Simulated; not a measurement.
Values are calculated unless marked as measured or tabulated.
Bk5+, configuration [Rn] 5f6 (the NIST ground configuration). Code: a radial shooting solver on a logarithmic mesh with Libxc functionals. Model: Dirac Kohn-Sham, BLYP, spin-unpolarised, spherical densities, finite nucleus; open shells fill j = l - 1/2 first; Fermi nuclear charge, rms radius 5.82 fm (estimated from 0.836 A^(1/3) + 0.57 fm).

Normalised radial functions P(r) = r R(r) (large component), r in bohr:

| r | 5p3/2 | 5d3/2 | 6s1/2 |
|---|---|---|---|
| 0.002213 | 0.0158 | 0.0006 | 0.1257 |
| 0.002952 | 0.0261 | 0.0011 | 0.1390 |
| 0.003969 | 0.0431 | 0.0021 | 0.1476 |
| 0.005293 | 0.0690 | 0.0041 | 0.1464 |
| 0.007117 | 0.1094 | 0.0082 | 0.1294 |
| 0.009492 | 0.1657 | 0.0161 | 0.0912 |
| 0.01276 | 0.2424 | 0.0317 | 0.0252 |
| 0.01702 | 0.3290 | 0.0600 | -0.0619 |
| 0.0227 | 0.4065 | 0.1098 | -0.1544 |
| 0.03052 | 0.4317 | 0.1935 | -0.2161 |
| 0.04071 | 0.3409 | 0.3107 | -0.1915 |
| 0.05473 | 0.0803 | 0.4492 | -0.0439 |
| 0.073 | -0.2918 | 0.5382 | 0.1742 |
| 0.09736 | -0.5753 | 0.4714 | 0.3074 |
| 0.1309 | -0.4572 | 0.1385 | 0.1641 |
| 0.1746 | 0.1459 | -0.3769 | -0.2108 |
| 0.2347 | 0.7809 | -0.7499 | -0.4246 |
| 0.3131 | 0.6561 | -0.5384 | -0.0946 |
| 0.4176 | -0.3153 | 0.2618 | 0.4810 |
| 0.5614 | -1.2888 | 1.1094 | 0.5200 |
| 0.7488 | -1.3662 | 1.3246 | -0.2000 |
| 1.007 | -0.7718 | 0.9153 | -0.9530 |
| 1.343 | -0.2540 | 0.4029 | -1.0277 |
| 1.805 | -0.0431 | 0.1044 | -0.5957 |
| 2.408 | -0.0036 | 0.0155 | -0.2008 |
| 3.211 | -0.0001 | 0.0011 | -0.0363 |
| 4.317 | 0.0000 | 0.0000 | -0.0027 |

5p3/2: eigenvalue -296.97 eV, 3 radial nodes at r = 0.0585, 0.165, 0.386 bohr, <r> = 0.700 bohr, 90 % of the charge inside 0.994 bohr. 5d3/2: eigenvalue -191.53 eV, 2 radial nodes at r = 0.142, 0.385 bohr, <r> = 0.768 bohr, 90 % of the charge inside 1.11 bohr. 6s1/2: eigenvalue -112.38 eV, 5 radial nodes at r = 0.0140, 0.0582, 0.150, 0.328, 0.701 bohr, <r> = 1.28 bohr, 90 % of the charge inside 1.81 bohr.

Time and hardware: the calculation behind this took 0.19 s on one thread (processor not recorded).
